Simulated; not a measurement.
def2 core potentials replace the inner electrons of Cd.

Species: Cd2Cp2 (charge 0, multiplicity 1).

All values below come from PBE-D3(BJ)/def2-SVP run with an electronic-structure code. No frequencies were computed at this level.

Input:
```yaml
crystal:
  periodic: [false, false, false]
  atoms:
    - { symbol: Cd, position_ang: [0.036384, -0.018097, 1.281015] }
    - { symbol: Cd, position_ang: [-0.026972, -0.004858, -1.280839] }
    - { symbol: C, position_ang: [1.207284, -0.000262, 3.469224] }
    - { symbol: H, position_ang: [2.278039, -0.000155, 3.635184] }
    - { symbol: C, position_ang: [0.377269, 1.141824, 3.463309] }
    - { symbol: H, position_ang: [0.708675, 2.161577, 3.619109] }
    - { symbol: C, position_ang: [-0.964359, 0.705873, 3.462848] }
    - { symbol: H, position_ang: [-1.831896, 1.337101, 3.613957] }
    - { symbol: C, position_ang: [-0.965386, -0.7044, 3.468322] }
    - { symbol: H, position_ang: [-1.833325, -1.333367, 3.626235] }
    - { symbol: C, position_ang: [0.37628, -1.142133, 3.472243] }
    - { symbol: H, position_ang: [0.706454, -2.160599, 3.639255] }
    - { symbol: C, position_ang: [1.193226, 0.000112, -3.468488] }
    - { symbol: H, position_ang: [2.265379, -0.000469, -3.625829] }
    - { symbol: C, position_ang: [0.3656, 1.142541, -3.463561] }
    - { symbol: H, position_ang: [0.69781, 2.162217, -3.619006] }
    - { symbol: C, position_ang: [-0.977549, 0.708477, -3.463339] }
    - { symbol: H, position_ang: [-1.843725, 1.339714, -3.622906] }
    - { symbol: C, position_ang: [-0.978994, -0.703444, -3.468369] }
    - { symbol: H, position_ang: [-1.846465, -1.331752, -3.632551] }
    - { symbol: C, position_ang: [0.363114, -1.140328, -3.47146] }
    - { symbol: H, position_ang: [0.692955, -2.159574, -3.634152] }
basis:
  gaussian: { orbitals: def2-svp }
hamiltonian:
  xc: pbe
  dispersion: d3bj
relax:
  max_steps: 150
  f_tol: 0.02
scf:
  lower_state_search: light
```

Output:

```
[...]
mean field evaluation 2: about -19430.2843 eV, gradient 2.7e2 eV
mean field evaluation 4: about -19638.7259 eV, gradient 1.4e1 eV
mean field evaluation 8: about -19639.2075 eV, gradient 2.4e-1 eV
mean field evaluation 16: about -19639.0727 eV, gradient 2.7e-3 eV
mean field -19639.07270321 eV, -721.7226100013 hartree, gradient 3.4e-5 eV, S^2 0.000000; 0 other end points of the search recorded, 0 dependent functions left out
reference -19639.07276223 eV, -721.7226121703 hartree; 55, 55 occupied and 197, 197 virtual orbitals, 2776 factors
relax step   1: F+E_penalty+E_count = -19639.74274408 eV  Δ(F+E_penalty+E_count) = +0.000e0 eV  max|allowed force component| = 6.678e-1 eV/Å  Δτ_max = 0.0000 Å  (34 SCF iters, accepted)
these checks for a lower state are left out or cut short: starts, cluster_reference, orbital_swaps, neighbouring_geometries, increment
2776 factors; their error is unknown
mean field -19639.34224630 eV, -721.7325155272 hartree, gradient 1.6e-5 eV, S^2 0.000000; 0 other end points of the search recorded, 0 dependent functions left out
reference -19639.34230567 eV, -721.7325177090 hartree; 55, 55 occupied and 197, 197 virtual orbitals, 2776 factors
relax step   2: F+E_penalty+E_count = -19640.01022733 eV  Δ(F+E_penalty+E_count) = -2.675e-1 eV  max|allowed force component| = 7.114e-1 eV/Å  Δτ_max = 0.1149 Å  (30 SCF iters, accepted)
these checks for a lower state are left out or cut short: starts, cluster_reference, orbital_swaps, neighbouring_geometries, increment
2776 factors; their error is unknown
mean field evaluation 32: about -19639.5000 eV, gradient 4.9e-2 eV
mean field -19639.38731114 eV, -721.7341716297 hartree, gradient 1.8e-5 eV, S^2 0.000000; 0 other end points of the search recorded, 0 dependent functions left out
reference -19639.38737093 eV, -721.7341738269 hartree; 55, 55 occupied and 197, 197 virtual orbitals, 2776 factors
relax step   3: F+E_penalty+E_count = -19640.05421471 eV  Δ(F+E_penalty+E_count) = -4.399e-2 eV  max|allowed force component| = 2.126e-1 eV/Å  Δτ_max = 0.0488 Å  (32 SCF iters, accepted)
these checks for a lower state are left out or cut short: starts, cluster_reference, orbital_swaps, neighbouring_geometries, increment
2776 factors; their error is unknown
mean field -19639.39188490 eV, -721.7343397121 hartree, gradient 1.2e-5 eV, S^2 0.000000; 0 other end points of the search recorded, 0 dependent functions left out
reference -19639.39194449 eV, -721.7343419021 hartree; 55, 55 occupied and 197, 197 virtual orbitals, 2776 factors
relax step   4: F+E_penalty+E_count = -19640.05990915 eV  Δ(F+E_penalty+E_count) = -5.694e-3 eV  max|allowed force component| = 1.386e-2 eV/Å  Δτ_max = 0.0177 Å  (34 SCF iters, accepted)
these checks for a lower state are left out or cut short: starts, cluster_reference, orbital_swaps, neighbouring_geometries, increment
2776 factors; their error is unknown
mean field -19639.39172715 eV, -721.7343339148 hartree, gradient 1.2e-5 eV, S^2 0.000000; 0 other end points of the search recorded, 0 dependent functions left out
reference -19639.39178673 eV, -721.7343361044 hartree; 55, 55 occupied and 197, 197 virtual orbitals, 2776 factors
relax step   5: F+E_penalty+E_count = -19640.05997347 eV  Δ(F+E_penalty+E_count) = -6.432e-5 eV  max|allowed force component| = 3.846e-3 eV/Å  Δτ_max = 0.0036 Å  (34 SCF iters, accepted)
these checks for a lower state are left out or cut short: starts, cluster_reference, orbital_swaps, neighbouring_geometries, increment
2776 factors; their error is unknown
mean field -19639.39171274 eV, -721.7343333852 hartree, gradient 1.2e-5 eV, S^2 0.000000; 0 other end points of the search recorded, 0 dependent functions left out
reference -19639.39177232 eV, -721.7343355748 hartree; 55, 55 occupied and 197, 197 virtual orbitals, 2776 factors
relax step   6: F+E_penalty+E_count = -19640.05998672 eV  Δ(F+E_penalty+E_count) = -1.325e-5 eV  max|allowed force component| = 3.713e-3 eV/Å  Δτ_max = 0.0018 Å  (34 SCF iters, accepted)
these checks for a lower state are left out or cut short: starts, cluster_reference, orbital_swaps, neighbouring_geometries, increment
2776 factors; their error is unknown
mean field evaluation 64: about -19639.3916 eV, gradient 1.2e-5 eV
mean field -19639.39156987 eV, -721.7343281348 hartree, gradient 1.2e-5 eV, S^2 0.000000; 0 other end points of the search recorded, 0 dependent functions left out
reference -19639.39162943 eV, -721.7343303238 hartree; 55, 55 occupied and 197, 197 virtual orbitals, 2776 factors
relax step   7: F+E_penalty+E_count = -19640.06013834 eV  Δ(F+E_penalty+E_count) = -1.516e-4 eV  max|allowed force component| = 1.362e-2 eV/Å  Δτ_max = 0.0235 Å  (33 SCF iters, accepted)
these checks for a lower state are left out or cut short: starts, cluster_reference, orbital_swaps, neighbouring_geometries, increment
2776 factors; their error is unknown
mean field -19639.38523207 eV, -721.7340952251 hartree, gradient 1.4e-5 eV, S^2 0.000000; 0 other end points of the search recorded, 0 dependent functions left out
reference -19639.38529120 eV, -721.7340973980 hartree; 55, 55 occupied and 197, 197 virtual orbitals, 2776 factors
relax step   8: F+E_penalty+E_count = -19640.05833146 eV  Δ(F+E_penalty+E_count) = +1.807e-3 eV  max|allowed force component| = 3.224e-1 eV/Å  Δτ_max = 0.1974 Å  (38 SCF iters, rejected (line search))
these checks for a lower state are left out or cut short: starts, cluster_reference, orbital_swaps, neighbouring_geometries, increment
2776 factors; their error is unknown
mean field -19639.39124675 eV, -721.7343162607 hartree, gradient 2.6e-5 eV, S^2 0.000000; 0 other end points of the search recorded, 0 dependent functions left out
reference -19639.39130625 eV, -721.7343184471 hartree; 55, 55 occupied and 197, 197 virtual orbitals, 2776 factors
relax step   9: F+E_penalty+E_count = -19640.06085678 eV  Δ(F+E_penalty+E_count) = -7.184e-4 eV  max|allowed force component| = 4.625e-2 eV/Å  Δτ_max = 0.0693 Å  (31 SCF iters, accepted)
these checks for a lower state are left out or cut short: starts, cluster_reference, orbital_swaps, neighbouring_geometries, increment
2776 factors; their error is unknown
mean field -19639.39036566 eV, -721.7342838811 hartree, gradient 5.4e-6 eV, S^2 0.000000; 0 other end points of the search recorded, 0 dependent functions left out
reference -19639.39042498 eV, -721.7342860611 hartree; 55, 55 occupied and 197, 197 virtual orbitals, 2776 factors
relax step  10: F+E_penalty+E_count = -19640.06171224 eV  Δ(F+E_penalty+E_count) = -8.555e-4 eV  max|allowed force component| = 1.459e-1 eV/Å  Δτ_max = 0.0749 Å  (32 SCF iters, accepted)
these checks for a lower state are left out or cut short: starts, cluster_reference, orbital_swaps, neighbouring_geometries, increment
2776 factors; their error is unknown
mean field -19639.38944910 eV, -721.7342501980 hartree, gradient 2.1e-5 eV, S^2 0.000000; 0 other end points of the search recorded, 0 dependent functions left out
reference -19639.38950822 eV, -721.7342523709 hartree; 55, 55 occupied and 197, 197 virtual orbitals, 2776 factors
relax step  11: F+E_penalty+E_count = -19640.06266643 eV  Δ(F+E_penalty+E_count) = -9.542e-4 eV  max|allowed force component| = 2.324e-1 eV/Å  Δτ_max = 0.0555 Å  (31 SCF iters, accepted)
these checks for a lower state are left out or cut short: starts, cluster_reference, orbital_swaps, neighbouring_geometries, increment
2776 factors; their error is unknown
mean field evaluation 96: about -19639.5039 eV, gradient 1.5e-2 eV
mean field -19639.38694187 eV, -721.7341580591 hartree, gradient 1.6e-5 eV, S^2 0.000000; 0 other end points of the search recorded, 0 dependent functions left out
reference -19639.38700091 eV, -721.7341602288 hartree; 55, 55 occupied and 197, 197 virtual orbitals, 2776 factors
relax step  12: F+E_penalty+E_count = -19640.06146285 eV  Δ(F+E_penalty+E_count) = +1.204e-3 eV  max|allowed force component| = 1.926e-1 eV/Å  Δτ_max = 0.0138 Å  (33 SCF iters, rejected (line search))
these checks for a lower state are left out or cut short: starts, cluster_reference, orbital_swaps, neighbouring_geometries, increment
2776 factors; their error is unknown
mean field -19639.39139468 eV, -721.7343216968 hartree, gradient 1.6e-5 eV, S^2 0.000000; 0 other end points of the search recorded, 0 dependent functions left out
reference -19639.39145377 eV, -721.7343238684 hartree; 55, 55 occupied and 197, 197 virtual orbitals, 2776 factors
relax step  13: F+E_penalty+E_count = -19640.06541835 eV  Δ(F+E_penalty+E_count) = -2.752e-3 eV  max|allowed force component| = 7.135e-2 eV/Å  Δτ_max = 0.0067 Å  (33 SCF iters, accepted)
these checks for a lower state are left out or cut short: starts, cluster_reference, orbital_swaps, neighbouring_geometries, increment
2776 factors; their error is unknown
mean field -19639.38948488 eV, -721.7342515131 hartree, gradient 1.3e-5 eV, S^2 0.000000; 0 other end points of the search recorded, 0 dependent functions left out
reference -19639.38954378 eV, -721.7342536774 hartree; 55, 55 occupied and 197, 197 virtual orbitals, 2776 factors
relax step  14: F+E_penalty+E_count = -19640.07065480 eV  Δ(F+E_penalty+E_count) = -5.236e-3 eV  max|allowed force component| = 7.981e-2 eV/Å  Δτ_max = 0.0975 Å  (31 SCF iters, accepted)
these checks for a lower state are left out or cut short: starts, cluster_reference, orbital_swaps, neighbouring_geometries, increment
2776 factors; their error is unknown
mean field -19639.38830944 eV, -721.7342083164 hartree, gradient 2.0e-5 eV, S^2 0.000000; 0 other end points of the search recorded, 0 dependent functions left out
reference -19639.38836842 eV, -721.7342104840 hartree; 55, 55 occupied and 197, 197 virtual orbitals, 2776 factors
relax step  15: F+E_penalty+E_count = -19640.07261245 eV  Δ(F+E_penalty+E_count) = -1.958e-3 eV  max|allowed force component| = 7.283e-2 eV/Å  Δτ_max = 0.0498 Å  (31 SCF iters, accepted)
these checks for a lower state are left out or cut short: starts, cluster_reference, orbital_swaps, neighbouring_geometries, increment
2776 factors; their error is unknown
mean field evaluation 128: about -19639.3899 eV, gradient 1.4e-5 eV
mean field -19639.38993015 eV, -721.7342678765 hartree, gradient 1.4e-5 eV, S^2 0.000000; 0 other end points of the search recorded, 0 dependent functions left out
reference -19639.38998918 eV, -721.7342700458 hartree; 55, 55 occupied and 197, 197 virtual orbitals, 2776 factors
relax step  16: F+E_penalty+E_count = -19640.07275774 eV  Δ(F+E_penalty+E_count) = -1.453e-4 eV  max|allowed force component| = 5.745e-2 eV/Å  Δτ_max = 0.0387 Å  (33 SCF iters, accepted)
these checks for a lower state are left out or cut short: starts, cluster_reference, orbital_swaps, neighbouring_geometries, increment
2776 factors; their error is unknown
mean field -19639.38883813 eV, -721.7342277455 hartree, gradient 1.5e-5 eV, S^2 0.000000; 0 other end points of the search recorded, 0 dependent functions left out
reference -19639.38889715 eV, -721.7342299144 hartree; 55, 55 occupied and 197, 197 virtual orbitals, 2776 factors
relax step  17: F+E_penalty+E_count = -19640.07329870 eV  Δ(F+E_penalty+E_count) = -5.410e-4 eV  max|allowed force component| = 1.378e-2 eV/Å  Δτ_max = 0.0262 Å  (33 SCF iters, accepted)
2776 factors; their error is unknown
mean field evaluation 160: about -19639.3888 eV, gradient 4.3e-3 eV
mean field -19639.38883813 eV, -721.7342277455 hartree, gradient 1.6e-5 eV, S^2 0.000000; 1 other end points of the search recorded, 0 dependent functions left out
reference -19639.38889715 eV, -721.7342299144 hartree; 55, 55 occupied and 197, 197 virtual orbitals, 2776 factors
Total energy: -19640.07335772 eV, -721.7593833764 hartree
Atom 0 at     0.342945    -0.117867     1.257773 Å, force    -0.006963     0.005582    -0.012575 eV/Å
Atom 1 at    -0.316280     0.012824    -1.254607 Å, force     0.003323     0.001093    -0.006866 eV/Å
Atom 2 at     1.200422     0.013192     3.460220 Å, force     0.003765    -0.002103    -0.003355 eV/Å
Atom 3 at     2.296007     0.012350     3.534555 Å, force    -0.002253     0.001037    -0.000390 eV/Å
Atom 4 at     0.345449     1.172326     3.506142 Å, force    -0.000740     0.004641     0.001990 eV/Å
Atom 5 at     0.685603     2.215775     3.523958 Å, force    -0.001419    -0.001750     0.002668 eV/Å
Atom 6 at    -1.002469     0.722662     3.578016 Å, force     0.002321     0.000516    -0.007436 eV/Å
Atom 7 at    -1.890317     1.367318     3.615566 Å, force     0.003103    -0.002488     0.001277 eV/Å
Atom 8 at    -1.006179    -0.701699     3.578880 Å, force     0.002620    -0.004978    -0.003022 eV/Å
Atom 9 at    -1.894079    -1.345400     3.627140 Å, force     0.002108     0.002931     0.001799 eV/Å
Atom 10 at     0.344593    -1.155558     3.507001 Å, force    -0.005472    -0.004384     0.009889 eV/Å
Atom 11 at     0.686679    -2.196957     3.567085 Å, force    -0.000776     0.002126     0.000178 eV/Å
Atom 12 at     1.230522    -0.001133    -3.600985 Å, force    -0.002979     0.001674     0.008964 eV/Å
Atom 13 at     2.326856    -0.002503    -3.658630 Å, force    -0.004031     0.000205    -0.000545 eV/Å
Atom 14 at     0.404871     1.155657    -3.523343 Å, force     0.005067     0.000949    -0.001633 eV/Å
Atom 15 at     0.745245     2.198980    -3.542518 Å, force    -0.000487    -0.001467    -0.002302 eV/Å
Atom 16 at    -0.963041     0.724791    -3.449768 Å, force    -0.000087     0.003427     0.013779 eV/Å
Atom 17 at    -1.850722     1.369365    -3.494474 Å, force     0.000424    -0.000412    -0.001884 eV/Å
Atom 18 at    -0.963987    -0.724936    -3.483503 Å, force     0.004750    -0.009562     0.001723 eV/Å
Atom 19 at    -1.854426    -1.364677    -3.539197 Å, force     0.000174     0.001998    -0.000341 eV/Å
Atom 20 at     0.397487    -1.155677    -3.576831 Å, force    -0.001517    -0.001942    -0.000378 eV/Å
Atom 21 at     0.734620    -2.198836    -3.632279 Å, force    -0.000931     0.002908    -0.001541 eV/Å
Dipole moment:     0.004026    -0.019539     0.004911 e Å
```

Cost: very roughly 5 core-minutes.
